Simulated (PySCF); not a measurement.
## From a computed spectrum to the compound

A species of 5 atoms with charge 1 has these harmonic modes (PBE0, small Gaussian bases with core potentials, PySCF 2.14.0):

| cm⁻¹ | km/mol | symmetry |
| --- | --- | --- |
| 61 | 6.3 | a1 |
| 149 | 0.0 | a2 |
| 152 | 10.2 | b1 |
| 152 | 1.5 | b2 |
| 204 | 6.4 | a1 |
| 488 | 168.0 | b2 |
| 491 | 34.8 | a1 |
| 2061 | 1180.3 | b2 |
| 2092 | 306.6 | a1 |

Question: Which species is it, and in which structure?

Answer: [Yb(NC)2]+ (singlet in the valence; each metal's 4f electrons, 13 of them, lie in its core potential, out of spins and levels):
```xyz
5

Yb    0.0000    0.0000   -0.3335
N     1.7150    0.0000    0.8035
C     2.7039    0.0000    1.4790
N    -1.7150    0.0000    0.8035
C    -2.7039    0.0000    1.4790
```
Ideal gas at 298.15 K and 1 bar: S = 357.5 J/(mol K), Cp = 83.8 J/(mol K), H − H(0 K) = 19.8 kJ/mol (rigid rotor, harmonic modes, spin degeneracy alone, that of the 4f electrons in the core included). An lcecp potential fixes the number of 4f electrons, so in runs with it no electron can move into or out of that shell.
 This is one of several that fit.

The PySCF run behind this (5 atoms in its input) took 24 s of wall time on 2 threads of Arm Neoverse V2. The host was shared with other jobs, which can slow a run.
